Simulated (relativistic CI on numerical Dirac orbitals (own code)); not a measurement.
**Radial parameters of Fm63+**

Calculated at this level of theory: Dirac-Coulomb-Breit CI, separate exchange-only KLI orbitals for each configuration, a model potential for QED, unscaled Slater integrals (own radial code, finite nucleus).

Slater integrals F^k, G^k are unscaled and averaged over j, outside the closed core [Ar] 3d10; ζ comes from projecting the Hamiltonian with its Breit term on Σ l·s of the shell.

- 4s²4p⁶4d: ζ(4d) = 299360 cm⁻¹; <r>(4d) = 0.2695, <r^2>(4d) = 0.08323 (bohr units).
- 4s²4p⁶4f: ζ(4f) = 65320 cm⁻¹; <r>(4f) = 0.2454, <r^2>(4f) = 0.06776 (bohr units).
- 4s²4p⁵4d²: ζ(4p) = 2.5624e+06, F^2(4d,4d) = 368050, F^4(4d,4d) = 250900, F^2(4p,4d) = 366350, G^1(4p,4d) = 448000, G^3(4p,4d) = 287790, ζ(4d) = 298660 cm⁻¹; <r>(4p) = 0.2696, <r^2>(4p) = 0.08282, <r>(4d) = 0.2695, <r^2>(4d) = 0.08324 (bohr units).

Q: Give the Racah parameters of the d shell in 4s²4p⁵4d².

A: B = F²/49 − 5F⁴/441 = 4667 cm⁻¹ and C = 35F⁴/441 = 19913 cm⁻¹.

Averages of the first 10 configurations, taken without configuration mixing, which lowers the lowest level and can move excited configurations by several eV; other configurations of the list can lie among them:

```tsv
Configuration	Parity	States	Average energy above the lowest level (eV)
4s²4p⁶4d	even	10	58.0
4s²4p⁶4f	odd	14	417.6
4s²4p⁵4d²	odd	270	535.6
4s²4p⁵4d4f	even	840	891.5
4s4p⁶4d²	even	90	1051.5
4s4p⁶4d4f	odd	280	1407.6
4s²4p⁶5s	even	2	1239.1
4s²4p⁶5p	odd	6	1470.4
4p⁶4d³	even	120	2052.2
4p⁵4d⁴	odd	1260	2525.1
```

Time and hardware: the run behind this took 2.4 s (wall time) on one thread of Arm Neoverse N1. The host was shared with other jobs, which can slow a run.
